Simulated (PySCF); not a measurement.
**Ionisation energy along the 4-electron series**

Calculated with PySCF 2.14 and a two-component X2C-1e Hamiltonian (Gaussian nucleus, no Breit or QED terms), each ion in its own even-tempered basis scaled to its charge; GMP2 freezes nothing and drops the highest virtual spinors. Values in eV. NIST values: (m) measured, (s) semi-empirical, (t) theoretical.

| ion | configuration | GMP2 (spin-free) | GHF (screened spin-orbit) | GMP2 (screened spin-orbit) | NIST |
| --- | --- | --- | --- | --- | --- |
| Am⁹¹⁺ | [He] 2s2 | 35134.7 | 35131.1 | 35138.0 | 35100 ± 300 (t) |
| Bk⁹³⁺ | [He] 2s2 | 37031.2 | 37027.7 | 37034.6 | 37000 ± 400 (t) |

**Question.** Fill in the row of Cm⁹²⁺.

**Answer.** configuration: [He] 2s2; GMP2 (spin-free): 36072.4; GHF (screened spin-orbit): 36068.8; GMP2 (screened spin-orbit): 36075.7; NIST: 36000 ± 400 (t).
